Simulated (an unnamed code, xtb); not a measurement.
One start relaxed at several levels (xtb for GFN2-xTB, else the unnamed code in def2-TZVP; the unnamed code runs restricted): B2(CH3)4, start arrangement: two monomers face to face.

```xyz
18

B     -0.4141    -0.8778    -0.9239
B      0.4141     0.8778     0.9239
C     -0.4985     0.2993    -2.0044
H     -0.2002     1.2400    -1.5416
H      0.1685     0.0771    -2.8373
H     -1.5214     0.3837    -2.3712
C     -0.3297    -2.0549     0.1565
H     -0.6280    -2.9956    -0.3063
H      0.6932    -2.1393     0.5233
H     -0.9966    -1.8327     0.9894
C     -1.1052     1.1534     1.3430
H     -1.7682     0.5430     0.7298
H     -1.2450     0.8980     2.3933
H     -1.3389     2.2072     1.1916
C      1.9334     0.6021     0.5049
H      2.5964     1.2125     1.1180
H      2.1671    -0.4517     0.6562
H      2.0732     0.8575    -0.5455
```
Charge 0, spin multiplicity 1.

Bonds are judged by distance (1.2 times the sum of covalent radii, 1.32 for bridging hydrogen, 1.5 where pieces are held stiffly; atoms across a flat four-ring of two O, N, S or halogen bridges, and doubly bridged s-block atoms, are not joined).

| level | first stationary point | lowering from it (kcal/mol) | final structure | point group | B–B bonds (Å) | B–C bonds (Å) | C–H bonds (Å) | lowest mode (cm⁻¹) | rough cost (core-s, shared machine) |
|---|---|---|---|---|---|---|---|---|---|
| GFN2-xTB | minimum | 0.0 | three-dimensional, 17 bonds (2 B with 3 neighbours, 4 C with 4 neighbours) CB(C)B(C)C | D2 | 1.647 | 1.587 | 1.088 to 1.091 | 61 | - |
| PBE-D3(BJ) | minimum | 0.0 | three-dimensional, 17 bonds (2 B with 3 neighbours, 4 C with 4 neighbours) CB(C)B(C)C | D2 | 1.670 | 1.579 | 1.100 to 1.109 | 70 | 800 |
